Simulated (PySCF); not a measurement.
## Unknown compound

An unknown has the formula CH12OSi4. Its calculated NMR data are:

¹H NMR (400 MHz, computed): δ 5.71 (s, 2H), 3.67 (s, 6H), 0.30 (br s, 1H), 0.10 (s, 3H).

¹³C{¹H} NMR (computed): δ -8.2.

[PySCF 2.14: geometry from GFN2-xTB; GIAO PBE0/pcSseg-1 shieldings; a single conformation; isolated molecule; no relativistic terms; averaged over atoms made equivalent by symmetry, fast rotation or ring inversion]

Scale: ¹H (31.72 ppm), ¹³C (186.93 ppm) against TMS (reference shieldings calculated alike).

**Question.** Choose the structure that fits.
A. CO[Si@@H]([SiH3])[SiH2][SiH3]
B. [SiH3]C[SiH2]O[SiH2][SiH3]
C. [SiH3]O[SiH2]C([SiH3])[SiH3]
D. C[Si]([SiH3])([SiH3])[SiH2]O
E. CO[Si]([SiH3])([SiH3])[SiH3]
F. CO[SiH2][SiH]([SiH3])[SiH3]

**Answer.** D. 

- The formula gives 0 degrees of unsaturation.
- Carbon types of the structure: 1 × CH3, leaving 9 H on heteroatoms.
- δC -8.2: methyl carbon bonded to Si; an electropositive neighbour leaves it electron-rich and shielded.
- δH 5.71: hydrogen on a silicon bonded to O, Si.
- δH 3.67: hydrogen on a silicon bonded to Si.
- δH 0.30: hydrogen on an oxygen bonded to Si; labile proton, position sensitive to the medium.
- δH 0.10: hydrogen on a methyl carbon bonded to Si; an electropositive neighbour shields it, as in TMS itself.

The others: CO[Si@@H]([SiH3])[SiH2][SiH3] would give 6 signals for carbon-bound and other non-exchanging H, not 3; CO[Si]([SiH3])([SiH3])[SiH3] would give 2 signals for carbon-bound and other non-exchanging H, not 3; [SiH3]C[SiH2]O[SiH2][SiH3] would give 5 signals for carbon-bound and other non-exchanging H, not 3; CO[SiH2][SiH]([SiH3])[SiH3] would give 4 signals for carbon-bound and other non-exchanging H, not 3; [SiH3]O[SiH2]C([SiH3])[SiH3] would give 4 signals for carbon-bound and other non-exchanging H, not 3.

OH and NH positions are those of a molecule without intermolecular hydrogen bonds; in solution they move with solvent, concentration and temperature, and exchange usually removes their couplings. Shifts are as computed. Against solution values, carbons near 30 ppm lie about +3 ppm off and those near 130 ppm about +5 ppm. Of 1211 compounds with measured shifts, 218 miss one by over three times the rms of a fit or turn the order of signals round; such compounds aren't used in these exercises. No couplings were computed; multiplicities are counted from neighbouring protons, with m where these are inequivalent, close in shift, in a saturated or five-membered ring or joined by F or P, and br s for small geminal =CH2 splittings.

Time and hardware: 6 timed runs behind this (PBE0/pcSseg-1 NMR shielding; inputs of 18 atoms) took 32 s to 1.9 min of wall time each (median 50 s), on one thread of various Arm Neoverse and Intel Xeon processors. The hosts were shared with other jobs, which can slow a run.
